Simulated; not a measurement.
Isolated molecules relaxed with PBE0-D4/def2-TZVP; ΔE leaves out vibrations. CCSD(T)/CBS adds triple-zeta CCSD(T) − MP2 to the extrapolated MP2 energy (def2 sets, frozen cores). DFT in def2-TZVPP. For Ga outer-core shells are correlated without core-valence functions, which leaves a few kJ/mol of doubt a bond. Scalar relativity is left out up to krypton. Each species was taken in one conformer, which may not be the lowest.

Reaction (ligand exchange at a Ga–O bond): `[Cl][Ga-]1([Cl])[O]C=CC=[O+]1` + `CNC` → `C[N](C)[Ga]([Cl])[Cl]` + `O=C/C=C\O`

`[Cl][Ga-]1([Cl])[O]C=CC=[O+]1`:

```xyz
11

Cl    2.729    1.443    1.325
Ga    1.730   -0.097    0.241
Cl    2.807   -1.755   -0.556
O     0.675    0.690   -1.142
C    -0.592    0.660   -1.148
C    -1.422    0.079   -0.198
C    -0.951   -0.573    0.934
O     0.259   -0.740    1.273
H    -1.059    1.153   -2.007
H    -2.491    0.139   -0.347
H    -1.685   -0.999    1.625
```

`CNC`:

```xyz
10

C     0.339    0.407   -1.086
N    -0.004   -0.681   -0.201
C    -0.187   -0.253    1.167
H     0.410    0.045   -2.113
H     1.319    0.807   -0.809
H    -0.376    1.247   -1.064
H    -0.842   -1.141   -0.531
H     0.765    0.111    1.565
H    -0.500   -1.098    1.784
H    -0.926    0.557    1.289
```

`C[N](C)[Ga]([Cl])[Cl]`:

```xyz
12

C    -0.152   -0.343   -1.392
N     0.000    0.000    0.000
C     1.368    0.174    0.422
Ga   -1.397    0.195    1.115
Cl   -1.087    0.703    3.157
Cl   -3.386   -0.079    0.413
H     0.361   -1.285   -1.627
H     0.271    0.435   -2.041
H    -1.205   -0.461   -1.651
H     1.418    0.432    1.481
H     1.859    0.975   -0.146
H     1.950   -0.745    0.269
```

`O=C/C=C\O`:

```xyz
9

O    -1.518    0.826   -0.334
C    -0.468    0.643   -0.957
C     0.639   -0.088   -0.430
C     0.536   -0.612    0.823
O    -0.524   -0.483    1.574
H    -0.371    1.061   -1.973
H     1.540   -0.225   -1.010
H     1.341   -1.180    1.285
H    -1.174    0.057    1.022
```

```json
{"level": "r2SCAN0", "ΔE (eV)": "1.28"}
{"level": "CCSD/def2-SVP", "ΔE (eV)": "1.25"}
{"level": "CCSD/def2-TZVPP", "ΔE (eV)": "1.27"}
{"level": "CCSD(T)/def2-TZVPP", "ΔE (eV)": "1.21"}
```

Task: What does CCSD(T)/CBS give? (Best estimate.)

Result: Computed: +1.14 eV. The listed levels differ from it by 0.14, 0.11, 0.13, 0.07 eV.

Largest T1 diagnostic among the species: 0.018.

From BLYP to BHLYP (50 % exact exchange), in def2-TZVPP and without D4, ΔE moves by +0.33 eV. The D4 term adds +0.04 eV with B3LYP and +0.03 eV with PBE0; it sums over pairs of atoms, weighted by their polarisabilities, and B3LYP, whose exchange is more repulsive, gets the larger term. At CCSD(T), def2-SVP lies +0.07 eV from the extrapolated value and def2-TZVPP +0.07 eV.

B3LYP here is the variant with VWN-RPA as its local correlation; programs differ in this.

CCSD(T)/CBS has its own doubt, a few kJ/mol and more with outer-core shells, so smaller differences from it don't rank the levels.

Wall-clock times of runs on species here (9 to 12 atoms): PBE0-D4/def2-TZVPP single point (4 runs), 1.8 to 3.9 s each on 2 to 4 threads, plus one NVIDIA H100 GPU for one of the runs; CCSD(T)/def2-SVP single point (4 runs), 1.4 to 7 s each on 2 to 4 threads, plus one NVIDIA H100 GPU for one of the runs; PBE0-D4/def2-TZVP relaxation (4 runs), 12 to 24 s each on 2 to 4 threads, plus one NVIDIA H100 GPU for one of the runs; CCSD(T)/def2-TZVPP single point (4 runs), 7 to 42 s each on 2 to 3 threads, plus one NVIDIA H100 GPU for 2 of the runs; PBE0-D4/def2-TZVP vibrational analysis (4 runs), 67 s to 3 min each on 2 to 4 threads, plus one NVIDIA H100 GPU for one of the runs. They ran on AMD EPYC 7R13 or AMD EPYC 9R45 (where recorded). Some hosts and some GPUs were shared, and the program was a development build.
